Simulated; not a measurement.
Values are calculated unless marked as measured or tabulated.
Species: the nobelium ion No41+. Configuration: [Kr] 4d10 4f14 5s1.

Level of theory: Dirac Kohn-Sham, PBE, spin-unpolarised, spherical densities, point nucleus (a radial shooting solver on a logarithmic mesh with Libxc functionals).

Energy parts (eV):
| part | energy |
|---|---|
| total | -977560.96 |
| kinetic | 1294849.33 |
| electron-nucleus | -2519147.63 |
| Hartree | 260998.77 |
| exchange-correlation | -14261.44 |

Orbitals (lengths in bohr, moments of r in powers of bohr; r(90%) holds 90 % of the orbital's charge):
| orbital | occ. | eigenvalue (eV) | <r> | r(90%) |
|---|---|---|---|---|
| 1s1/2 | 2 | -151511.7 | 0.01157 | 0.0217 |
| 2s1/2 | 2 | -30664.22 | 0.04768 | 0.0762 |
| 2p1/2 | 2 | -29694.06 | 0.03800 | 0.0654 |
| 2p3/2 | 4 | -23186.90 | 0.04971 | 0.0809 |
| 3s1/2 | 2 | -9041.178 | 0.1248 | 0.185 |
| 3p1/2 | 2 | -8606.115 | 0.1165 | 0.177 |
| 3p3/2 | 4 | -7058.778 | 0.1373 | 0.206 |
| 3d3/2 | 4 | -6411.228 | 0.1176 | 0.183 |
| 3d5/2 | 6 | -6118.522 | 0.1235 | 0.190 |
| 4s1/2 | 2 | -3432.122 | 0.2664 | 0.381 |
| 4p1/2 | 2 | -3230.813 | 0.2629 | 0.381 |
| 4p3/2 | 4 | -2793.869 | 0.3001 | 0.431 |
| 4d3/2 | 4 | -2487.185 | 0.2915 | 0.429 |
| 4d5/2 | 6 | -2408.967 | 0.3016 | 0.442 |
| 4f5/2 | 6 | -2008.406 | 0.2795 | 0.424 |
| 4f7/2 | 8 | -1985.595 | 0.2842 | 0.430 |
| 5s1/2 | 1 | -1731.441 | 0.4983 | 0.694 |

The highest occupied level is 5s1/2 at -1731.4 eV. The density falls to 0.001 e/bohr^3 at r = 1.05 bohr. Summed over all electrons, <r^2> = 3.648 bohr^2, which gives a Langevin (diamagnetic) susceptibility term of -2.89 x 10^-6 cm^3/mol.

Run time: the calculation behind this took 0.14 s of wall time on one thread (processor not recorded).
